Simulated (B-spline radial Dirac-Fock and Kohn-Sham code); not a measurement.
# Photoelectron lines of Np at 800 eV

System: the free neptunium atom, 1s2 2s2 2p6 3s2 3p6 3d10 4s2 4p6 4d10 4f14 5s2 5p6 5d10 5f4 6s2 6p6 6d1 7s2.

Input of the calculation (task.json; shells as n, l, electrons):

```json
{"items": [{
  "Z": 93,
  "q": 0,
  "cfg": [[1, 0, 2], [2, 0, 2], [2, 1, 6], [3, 0, 2], [3, 1, 6], [3, 2, 10], [4, 0, 2], [4, 1, 6], [4, 2, 10], [4, 3, 14], [5, 0, 2], [5, 1, 6], [5, 2, 10], [5, 3, 4], [6, 0, 2], [6, 1, 6], [6, 2, 1], [7, 0, 2]],
  "A": 237,
  "rrms": 5.7436,
  "do": ["binding", "quiet", "photo", "scan"],
  "hv": [21.22, 40.81, 60, 80, 100, 150, 200, 300, 400, 600, 800, 1000, 1253.6, 1486.9, 2000, 2984.4, 4000, 5414.7, 6000, 8047.8, 9251.7, 12000, 15000, 17479.3, 22162.9, 30000, 40000, 59318.2, 80000, 100000, 150000, 200000]
}]}
```

Command: `python xray_run.py task.json out`

Level of theory: independent-particle photoionisation in a Dirac-Hartree-Slater potential with a Latter tail, all multipoles, thresholds from Dirac-Fock ΔSCF; a radial finite-basis atomic code. The asymmetry parameter β is from the dipole term alone. Kinetic energies are from the vacuum level. Open shells are spread statistically over j, without multiplet splitting.

| subshell | electrons | binding (eV) | kinetic (eV) | σ (kb) | β |
| --- | --- | --- | --- | --- | --- |
| 4d5/2 | 6 | 780.9 | 19.07 | 349 | 0.70 |
| 4f5/2 | 6 | 421.5 | 378.5 | 1240 | 0.46 |
| 4f7/2 | 8 | 410.1 | 389.9 | 1630 | 0.50 |
| 5s | 2 | 349.3 | 450.7 | 23.8 | 1.37 |
| 5p1/2 | 2 | 280.5 | 519.5 | 17.0 | 0.53 |
| 5p3/2 | 4 | 222.4 | 577.6 | 77.4 | 0.79 |
| 5d3/2 | 4 | 118.6 | 681.4 | 70.6 | 0.45 |
| 5d5/2 | 6 | 109.9 | 690.1 | 112 | 0.85 |
| 5f5/2 | 1.71 | 7.44 | 792.6 | 26.4 | 0.82 |
| 5f7/2 | 2.29 | 6.54 | 793.5 | 33.8 | 0.86 |
| 6s | 2 | 57.48 | 742.5 | 5.91 | 1.50 |
| 6p1/2 | 2 | 35.42 | 764.6 | 3.72 | 0.86 |
| 6p3/2 | 4 | 25.53 | 774.5 | 13.4 | 0.98 |
| 6d3/2 | 0.4 | 4.66 | 795.3 | 0.571 | 0.60 |
| 6d5/2 | 0.6 | 4.39 | 795.6 | 0.829 | 0.97 |
| 7s | 2 | 5.33 | 794.7 | 0.697 | 1.51 |

Branching ratios of the spin-orbit partners (statistical value in brackets): 4f 1.32 (1.33), 5p 4.55 (2.00), 5d 1.58 (1.50), 5f 1.28 (1.33), 6p 3.61 (2.00), 6d 1.45 (1.50).
